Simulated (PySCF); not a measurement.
Isomers of C7H15N, from PySCF, PBE0-D3(BJ)/def2-SVP geometry optimisation, gas phase. One conformer each, no zero-point energy, no frequencies.

Task: Which isomer lies lowest at this level?
A. `[CH3:1][CH2:2][CH:3]1[CH2:4][CH2:5][NH:6][CH2:7][CH2:8]1` with C1–C2–C3–C4 -63°, C2–C3–C4–C5 -177°, C3–C4–C5–N6 53°, C4–C5–N6–C7 -53°, C5–N6–C7–C8 53° (4-ethylpiperidine): A = 3989, B = 1300, C = 1059 MHz, dipole 1.05 D
B. `[CH3:1][CH2:2][CH2:3]/[N:4]=[C:5](\[CH3:6])[CH2:7][CH3:8]` with C1–C2–C3–N4 -62°, C2–C3–N4–C5 176°, N4–C5–C7–C8 111°: A = 3502, B = 983.7, C = 852.9 MHz, dipole 1.93 D
C. `[CH3:1][NH:2][C@H:3]([CH3:4])[C:5]1([CH3:6])[CH2:7][CH2:8]1` with C1–N2–C3–C4 -66°, N2–C3–C5–C6 63°: A = 3128, B = 1371, C = 1282 MHz, dipole 0.70 D

Result: A. That is 4-ethylpiperidine, `C1(CC)CCNCC1`, 13.6 kcal/mol below the next.

| SMILES | mapped SMILES | E (Eh) | relative (kcal/mol) | relative (kJ/mol) | dipole (D) |
| --- | --- | --- | --- | --- | --- |
| CCC1CCNCC1 | [CH3:1][CH2:2][CH:3]1[CH2:4][CH2:5][NH:6][CH2:7][CH2:8]1 | -329.91801 | 0.0 | 0.0 | 1.05 |
| CCC/N=C(\C)CC | [CH3:1][CH2:2][CH2:3]/[N:4]=[C:5](\[CH3:6])[CH2:7][CH3:8] | -329.89627 | 13.6 | 57.1 | 1.93 |
| CN[C@H](C)C1(C)CC1 | [CH3:1][NH:2][C@H:3]([CH3:4])[C:5]1([CH3:6])[CH2:7][CH2:8]1 | -329.87890 | 24.5 | 102.7 | 0.70 |

As drawn, the highest has a three-membered ring and a quaternary carbon, which the lowest lacks.

Time and hardware: 3 timed runs behind this (PBE0-D3(BJ)/def2-SVP geometry optimisation; inputs of 23 atoms) needed 97 s to 4 min of wall time each, on one thread of Arm Neoverse V2 or Intel Xeon at 2.7 GHz (where recorded). Some hosts were shared, so the times are rough.
